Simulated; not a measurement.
Computed with an electronic-structure code on PBE0-D4/def2-TZVP structures; ΔE is electronic, products minus reactants. CCSD(T)/CBS is the MP2 limit (def2-TZVPP, def2-QZVPP) plus CCSD(T) − MP2 in def2-TZVPP, frozen cores. This one scheme is used for every species. Double bonds are as drawn, so ΔE can hold a change between cis and trans. Functionals use def2-TZVPP. B3LYP here is the variant with VWN-RPA as its local correlation; programs differ in this. For Br outer-core shells are correlated without core-valence functions, which leaves a few kJ/mol of doubt a bond. Scalar relativity is left out up to krypton. One conformer a species, not always the lowest.

Consider the substitution at a C–B bond: `CB/C=C/Br` + H–F → `F/C=C/Br` + `BC`.

`CB/C=C/Br`:

```xyz
11

C    -1.525    0.363    0.307
B    -0.203   -0.151    0.955
C     1.134   -0.364    0.209
C     1.241   -0.114   -1.095
Br    2.813   -0.338   -2.093
H    -2.323   -0.367    0.491
H    -1.854    1.266    0.835
H    -1.504    0.583   -0.762
H    -0.220   -0.401    2.130
H     2.016   -0.723    0.733
H     0.425    0.246   -1.709
```

H–F:

Z-matrix (Å, degrees):
```
F
H 1 0.920
```

`F/C=C/Br`:

```xyz
6

F     0.891   -0.143   -1.605
C     0.280    0.363   -0.533
C    -0.206   -0.429    0.403
Br   -1.065    0.269    1.911
H     0.237    1.446   -0.532
H    -0.138   -1.506    0.356
```

`BC`:

Z-matrix (Å, degrees):
```
C
B 1 1.548
H 1 1.091 2 115.2
H 1 1.105 2 103.3 3 -114.8
H 1 1.091 2 115.2 3 130.4
H 2 1.199 1 120.9 3 -157.0
H 2 1.199 1 120.9 3 26.7
```

```json
{"level": "ωB97M-V", "ΔE (kcal/mol)": "26.8"}
{"level": "B3LYP", "ΔE (kcal/mol)": "25.3"}
{"level": "HF/def2-TZVPP", "ΔE (kcal/mol)": "23.1"}
{"level": "CCSD/CBS(def2)", "ΔE (kcal/mol)": "29.7"}
```

**Question.** What does CCSD(T)/CBS give? (Best estimate.)

**Answer.** The program gave: +30.6 kcal/mol. The listed levels differ from it by -3.8, -5.3, -7.5, -0.9 kcal/mol.

Largest T1 diagnostic among the species: 0.010.

The D4 term adds +2.1 kcal/mol with B3LYP and +1.2 kcal/mol with PBE0; it sums over pairs of atoms, weighted by their polarisabilities, and B3LYP, whose exchange is more repulsive, gets the larger term. In def2-TZVPP, CCSD(T) changes the Hartree–Fock value by +6.2 kcal/mol (the triples alone add +0.9 kcal/mol) and MP2 changes it by +9.3 kcal/mol.

CCSD(T)/CBS has its own doubt, a few kJ/mol and more with outer-core shells, so smaller differences from it don't rank the levels.

Wall-clock times of runs on species here (2 to 11 atoms): PBE0-D4/def2-TZVPP single point (4 runs), 0.15 to 3.7 s each on 2 to 4 threads; B97M-V/def2-TZVPP single point (3 runs), 0.45 to 11 s each on 2 threads; wB97M-V/def2-TZVPP single point (4 runs), 0.55 to 14 s each on 2 to 4 threads; PBE0-D4/def2-TZVP relaxation (4 runs), 0.76 to 26 s each on 2 to 4 threads; PBE0-D4/def2-TZVP vibrational analysis (3 runs), 1.2 to 92 s each on 2 threads; CCSD(T)/def2-TZVPP single point (4 runs), 0.25 s to 4.4 min each on 2 to 4 threads. The processor was Arm Neoverse V1 (where recorded). Some hosts were shared, so the times are rough. The program was a development build.
